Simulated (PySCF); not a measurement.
Here is a job for PySCF.
```python
from pyscf import gto, scf, dft

mol = gto.Mole()
mol.atom = '''
    C     2.408754   -0.260642   -0.232010
    Se    1.019854    0.638840    0.781680
    Se   -1.020044   -0.605067   -0.807866
    C    -2.408093    0.142896    0.323305
    H     3.074048    0.489261   -0.651170
    H     1.945919   -0.844231   -1.024836
    H     2.959978   -0.910199    0.442715
    H    -3.080895    0.730943   -0.294921
    H    -1.945494    0.768615    1.083466
    H    -2.951076   -0.676192    0.787300
'''
mol.basis = 'sto-3g'
mol.charge = 0
mol.spin = 2
mol.verbose = 3
mol.build()

mf = dft.UKS(mol)
mf.xc = 'pbe'
mf.kernel()
```

Problem. What number of basis functions does PBE/STO-3G (PySCF) give?

Solution. 52

Problem. What nuclear repulsion energy does PBE/STO-3G give?

Solution. 486.1268 Eh

Problem. What is the computed HOMO energy (PBE/STO-3G)?

Solution. -1.15 eV

Problem. Predict the dipole moment from PBE/STO-3G.

Solution. 0.11 D

These values belong to the triplet (`mol.spin = 2`) of dimethyl diselenide, an excited state: the molecule's ground state is a closed-shell singlet. The HOMO is the highest occupied spin-up level, and an empty spin-down level lies below it.
